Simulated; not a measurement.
All-electron atom: Lr XIII in [Xe] 4f14 5d9 5f12 6s2 (not the ground configuration). Calculated with a radial shooting solver on a logarithmic mesh with Libxc functionals: non-relativistic Kohn-Sham, PBE, spin-polarised, spherical densities, point nucleus; open shells are filled with parallel spins first (spin-orbit coupling, left out, can overturn this in heavy ions); relativity is left out, which matters for an element this heavy.

Radial electron density D(r) = 4 pi r^2 rho(r):

```
   r/bohr * D(r) (the largest magnitude, 196, reaches the edge; | marks zero)
 0.002031 |       *
 0.002709 |           *
 0.003585 |                *
 0.004781 |                       *
 0.006326 |                              *
 0.008437 |                                   *
  0.01116 |                                     *
  0.01489 |                                   *
  0.01986 |                                  *
  0.02628 |                                       *
  0.03505 |                                                 *
  0.04637 |                                                      *
  0.06185 |                                                 *
  0.08249 |                                                *
   0.1091 |                                                      *
   0.1456 |                                              *
   0.1926 |                                      *
   0.2569 |                                         *
   0.3426 |                            *
   0.4533 |              *
   0.6046 |               *
      0.8 |           *
    1.067 |    *
    1.412 |*
    1.883 *
    2.511 *
    3.323 *
```

D(r) has 5 maxima, at r = 0.0111, 0.0453, 0.113, 0.255, 0.605 bohr, and minima at 0.0185, 0.0732, 0.191, 0.483 bohr, inside which lie 1.89, 11.36, 31.45, 62.07 electrons.

Cost: the calculation behind this needed 0.19 s of wall time on one thread (processor not recorded).
